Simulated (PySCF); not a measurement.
## Inner-shell spinors of the heavy atoms in `[NH2][Sn][NH2]`, H4N2Sn

Cartesian coordinates in Å; atom numbers follow the order of the lines, from 1:
```xyz
7

Sn    0.014    0.595   -1.276
N     1.502   -0.036   -0.039
H     2.485    0.048   -0.274
H     1.381   -0.476    0.868
N    -1.476    0.016   -0.017
H    -2.458    0.160   -0.227
H    -1.357   -0.409    0.897
```

Calculated values (PySCF 2.14.0): core levels, PBE0/pcJ-1 (dyall-v2z on Sn), isolated molecule, Gaussian nuclear model, PBE0-D3(BJ)/def2-SVP geometry.

Spinor energies are not binding energies: they lack relaxation and carry the functional's self-interaction error, while the splittings of deep shells compare well with spectra.

(1) List the spinor energies −ε of Sn1 between 25 eV and 9 keV with their spin–orbit splittings (spin–orbit X2C-1e with SNSO screening).

(2) What binding energies does ΔSCF with one localised hole give?

Answers

(1) 
| shell | −ε (eV) | splitting (eV) |
| --- | --- | --- |
| 2s | 4408.9 |  |
| 2p1/2 | 4114.9 | 230.22 |
| 2p3/2 | 3884.7 |  |
| 3s | 860.4 |  |
| 3p1/2 | 740.8 | 42.51 |
| 3p3/2 | 698.3 |  |
| 3d3/2 | 487.6 | 8.64 |
| 3d5/2 | 478.9 |  |
| 4s | 139.71 |  |
| 4p1/2 | 99.42 | 7.67 |
| 4p3/2 | 91.74 |  |
| 4d3/2 | 28.39 | 1.07 |
| 4d5/2 | 27.32 |  |

(2) 
```csv
atom,line,binding energy (eV),−ε less binding energy (eV),partner line (eV)
Sn1,3d5/2,489.96,-11.03,3d3/2 498.61
```

−ε falls short of the binding energy where the functional's self-interaction lifts the orbital by more than relaxation lowers the ion. The partner line adds the orbital splitting. Absolute values are off by a few eV, shifts between compounds are better.

The PySCF run behind this (7 atoms in its input) took 44 s of wall time on one thread of Arm Neoverse V2, with a peak memory of 0.92 GiB. The host was shared, so the time is rough.
